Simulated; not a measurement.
The seaborgium ion Sg+, configuration [Rn] 5f14 6d3 7s1 6f1 (not the ground configuration).

All-electron calculation, Dirac Kohn-Sham, BLYP, spin-unpolarised, spherical densities, finite nucleus; open shells fill j = l - 1/2 first; Fermi nuclear charge, rms radius 5.97 fm (estimated from 0.836 A^(1/3) + 0.57 fm). Program: a radial shooting solver on a logarithmic mesh with Libxc functionals.

Energy parts (Ry):
total: -81492.9868
kinetic: 109922.0209
electron-nucleus: -219666.2399
Hartree: 29511.2524
exchange-correlation: -1260.0203

Orbitals (lengths in bohr, moments of r in powers of bohr; <r^-3> diverges for s and p1/2):
| orbital | occ. | eigenvalue (Ry) | <r^2> | <r^-3> |
|---|---|---|---|---|
| 1s1/2 | 2 | -12137.67 | 0.0001705 | - |
| 2s1/2 | 2 | -2402.486 | 0.002446 | - |
| 2p1/2 | 2 | -2334.169 | 0.001613 | - |
| 2p3/2 | 4 | -1748.207 | 0.002763 | 59910 |
| 3s1/2 | 2 | -633.7035 | 0.01601 | - |
| 3p1/2 | 2 | -600.9935 | 0.01410 | - |
| 3p3/2 | 4 | -461.1243 | 0.02008 | 15850 |
| 3d3/2 | 4 | -409.8047 | 0.01479 | 2860 |
| 3d5/2 | 6 | -384.3055 | 0.01633 | 1995 |
| 4s1/2 | 2 | -175.4203 | 0.07238 | - |
| 4p1/2 | 2 | -159.7659 | 0.07072 | - |
| 4p3/2 | 4 | -120.8217 | 0.09545 | 4517 |
| 4d3/2 | 4 | -96.29707 | 0.09164 | 788.6 |
| 4d5/2 | 6 | -89.65949 | 0.09890 | 531.9 |
| 4f5/2 | 6 | -57.36774 | 0.08677 | 141.7 |
| 4f7/2 | 8 | -55.46310 | 0.09003 | 129.7 |
| 5s1/2 | 2 | -43.22868 | 0.2872 | - |
| 5p1/2 | 2 | -36.48260 | 0.3016 | - |
| 5p3/2 | 4 | -25.85513 | 0.4066 | 1224 |
| 5d3/2 | 4 | -16.00818 | 0.4750 | 187.9 |
| 5d5/2 | 6 | -14.46428 | 0.5156 | 123.9 |
| 5f5/2 | 6 | -3.26862 | 0.8621 | 21.16 |
| 5f7/2 | 8 | -2.99647 | 0.9133 | 18.85 |
| 6s1/2 | 2 | -7.57727 | 1.312 | - |
| 6p1/2 | 2 | -5.39095 | 1.567 | - |
| 6p3/2 | 4 | -3.54161 | 2.322 | 196.4 |
| 6d3/2 | 3 | -1.23432 | 4.727 | 15.70 |
| 6d5/2 | 0 | -1.11091 | 5.369 | 9.640 |
| 6f5/2 | 1 | -0.17221 | 72.35 | 0.04021 |
| 6f7/2 | 0 | -0.17173 | 72.96 | 0.03937 |
| 7s1/2 | 1 | -1.29829 | 8.212 | - |

The highest occupied level is 6f5/2 at -2.343 eV. The configuration is held as typed, so some empty levels lie below it. Summed over all electrons, <r^2> = 133.2 bohr^2, which gives a Langevin (diamagnetic) susceptibility term of -106 x 10^-6 cm^3/mol. The density falls to 0.001 e/bohr^3 at r = 4.30 bohr. The electron density at the nucleus is 2.053e+07 e/bohr^3.

The calculation behind this needed 0.29 s of wall time on one thread of Arm Neoverse N1. The host was shared, so the time is rough.
